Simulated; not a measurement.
`FC1NC[SiH2]S1` → `FC(C=S)N[SiH3]`  (isomerisation)

Computed with an electronic-structure code on PBE0-D4/def2-TZVP structures; ΔE is electronic, products minus reactants. CCSD(T)/CBS is the MP2 limit (def2-TZVPP, def2-QZVPP) plus CCSD(T) − MP2 in def2-TZVPP, frozen cores. Functionals use def2-TZVPP. Each species was taken in one conformer, which may not be the lowest.

Task: Is it downhill or uphill in electronic energy at CCSD(T)/CBS, and by how much? (Estimate.)

Result: the program gave: Uphill: ΔE = +93.3 kJ/mol.

Task: What do these levels give: PBE-D4, ωB97X-V, ωB97M-V, PBE, r2SCAN, PBE0, HF/def2-TZVPP, HF/def2-QZVPP, MP2/def2-QZVPP, SCS-MP2/def2-QZVPP, HF/CBS(def2), CCSD/CBS(def2)? (Best estimate.)

Result: The calculation gave: PBE-D4 109.7, ωB97X-V 108.7, ωB97M-V 101.7, PBE 105.1, r2SCAN 104.5, PBE0 114.1, HF/def2-TZVPP 72.1, HF/def2-QZVPP 71.2, MP2/def2-QZVPP 98.5, SCS-MP2/def2-QZVPP 87.4, HF/CBS(def2) 71.0, CCSD/CBS(def2) 93.5 kJ/mol.

Largest T1 diagnostic among the species: 0.014.

In def2-TZVPP, CCSD(T) changes the Hartree–Fock value by +14.2 kJ/mol (the triples alone add −0.1 kJ/mol) and MP2 changes it by +22.7 kJ/mol. The D4 term adds +7.9 kJ/mol with B3LYP and +3.7 kJ/mol with PBE0; it sums over pairs of atoms, weighted by their polarisabilities, and B3LYP, whose exchange is more repulsive, gets the larger term. From PBE to PBE0 (25 % exact exchange), in def2-TZVPP and without D4, ΔE moves by +9.1 kJ/mol.

B3LYP here is the variant with VWN-RPA as its local correlation; programs differ in this.

Wall times of runs on species here (12 atoms): PBE0-D4/def2-TZVPP single point (2 runs), 3.3 to 4 s each; wB97X-V/def2-TZVPP single point (2 runs), 3.3 to 8 s each; wB97M-V/def2-TZVPP single point (2 runs), 6 to 9.5 s each; PBE0-D4/def2-TZVP relaxation (2 runs), 29 to 56 s each. They ran on one NVIDIA H100 GPU, with 2 threads of AMD EPYC 7R13. The hosts and some GPUs were shared, so the times are rough. The program was a development build.
